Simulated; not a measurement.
Two isomers of C2H7ClOSi: A = `CO[SiH2]CCl`, B = `OC[SiH2]CCl`.

Isolated molecules relaxed with PBE0-D4/def2-TZVP; ΔE leaves out vibrations. CBS: MP2 limit from def2 TZ/QZ plus the TZ coupled-cluster correction, frozen cores. Functionals use def2-TZVPP. B3LYP here is the variant with VWN-RPA as its local correlation; programs differ in this. Each species was taken in one conformer, which may not be the lowest.

Task: Which is lower in electronic energy at CCSD(T)/CBS, and by how much? (Estimate.)

Result: The calculation gave: A, by 26.2 kcal/mol.

Task: Give E(B) − E(A) in kcal/mol with MP2/def2-TZVPP, BLYP-D4, ωB97M-V, CCSD/def2-TZVPP, CCSD(T)/def2-SVP, PBE0-D4, B3LYP. (Best estimate.)

Result: The calculation gave: MP2/def2-TZVPP 27.0, BLYP-D4 25.2, ωB97M-V 25.7, CCSD/def2-TZVPP 27.0, CCSD(T)/def2-SVP 24.4, PBE0-D4 23.9, B3LYP 26.6. None reverses the order clearly.

Task: Does the order hold for the free energy at 298.15 K (harmonic terms from PBE0-D4)? (Estimate.)

Result: Computed: Yes: G(B) − G(A) = +26.4 kcal/mol, for one conformer each.

Largest T1 diagnostic: 0.010.

From BLYP to BHLYP (50 % exact exchange), in def2-TZVPP and without D4, E(B) − E(A) moves by +3.1 kcal/mol. In def2-TZVPP, CCSD(T) changes the Hartree–Fock value by −5.3 kcal/mol (the triples alone add −0.8 kcal/mol) and MP2 changes it by −4.5 kcal/mol.

Wall times of runs on species here (12 atoms): BLYP-D4/def2-TZVPP single point (2 runs), 1.9 to 2 s each; CCSD(T)/def2-SVP single point (2 runs), 4.9 to 5.5 s each; PBE0-D4/def2-TZVP relaxation (2 runs), 31 to 41 s each; CCSD(T)/def2-TZVPP single point (2 runs), 3.3 to 4.1 min each. They ran on 4 threads of Arm Neoverse V1 or Arm Neoverse V2 (where recorded). Some hosts were shared with other jobs. The program was a development build.
